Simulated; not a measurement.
Input (CCSD(T)/cc-pVTZ):

Input:
```yaml
crystal:
  periodic: [false, false, false]
  atoms:
    - {symbol: C, position_ang: [1.59951538, 0.15149275, -0.15366794]}
    - {symbol: C, position_ang: [0.25502399, 0.08284761, 0.01213456]}
    - {symbol: C, position_ang: [-0.90220123, 0.56822586, 0.49468196]}
    - {symbol: C, position_ang: [-0.99828104, -0.69723888, -0.28027633]}
    - {symbol: H, position_ang: [2.13384734, -0.60624271, -0.70954776]}
    - {symbol: H, position_ang: [2.16889767, 0.96951352, 0.26855711]}
    - {symbol: H, position_ang: [-1.43781327, 1.31903454, 1.04643692]}
    - {symbol: H, position_ang: [-1.17571018, -1.63546410, 0.24500137]}
    - {symbol: H, position_ang: [-1.41356413, -0.67880528, -1.28768116]}
basis:
  gaussian:
    orbitals: cc-pVTZ
magnetization: {spin_polarized: true, initial_magnetization: 1}
correlation: {method: ccsd_t, electrons: outside_noble_gas}
```

Output:

```
Functional definition: HF
integrals: 1.17 GiB planned
1073 factors; integrals over basis functions are off by at most 1.1e-3 eV
mean field: 0.69 GiB planned
mean field evaluation 1: about -4196.0311 eV, gradient 2.1e1 eV
mean field evaluation 2: about -4196.0343 eV, gradient 2.1e1 eV
mean field evaluation 4: about -4198.9359 eV, gradient 3.5e0 eV
mean field evaluation 8: about -4199.1820 eV, gradient 1.5e-1 eV
mean field evaluation 16: about -4198.9345 eV, gradient 3.5e0 eV
mean field -4199.18244080 eV, -154.3171083915 hartree, gradient 5.0e-6 eV, S^2 0.943071; 0 other end points of the search recorded, 0 dependent functions left out
4 core orbitals not correlated
reference -4199.18244080 eV, -154.3171083915 hartree; 11, 10 occupied and 175, 176 virtual orbitals, 1073 factors
second order -16.52775672 eV of doubles, -0.00000000 eV of singles
coupled cluster: 3.42 GiB planned
cycle   1  -17.00581380 eV  change   -4.8e-1 eV  update   9.9e-2
cycle   2  -17.51554464 eV  change   -5.1e-1 eV  update   3.8e-2
cycle   3  -17.66097995 eV  change   -1.5e-1 eV  update   2.6e-2
cycle   4  -17.66738896 eV  change   -6.4e-3 eV  update   1.2e-2
cycle   5  -17.67102266 eV  change   -3.6e-3 eV  update   3.8e-3
cycle   6  -17.67175958 eV  change   -7.4e-4 eV  update   1.2e-3
cycle   7  -17.67160466 eV  change    1.5e-4 eV  update   4.3e-4
cycle   8  -17.67174595 eV  change   -1.4e-4 eV  update   1.8e-4
cycle   9  -17.67175756 eV  change   -1.2e-5 eV  update   9.7e-5
cycle  10  -17.67171572 eV  change    4.2e-5 eV  update   5.9e-5
cycle  11  -17.67176335 eV  change   -4.8e-5 eV  update   3.5e-5
cycle  12  -17.67174880 eV  change    1.5e-5 eV  update   1.5e-5
coupled cluster: 3.44 GiB planned
perturbative correction -0.82275731 eV, -0.0302357735 hartree
Total energy: -4217.67694691 eV, -154.9967689550 hartree
```

The determinant is spin-contaminated: <S^2> is 0.94 against 0.75 for a pure state.
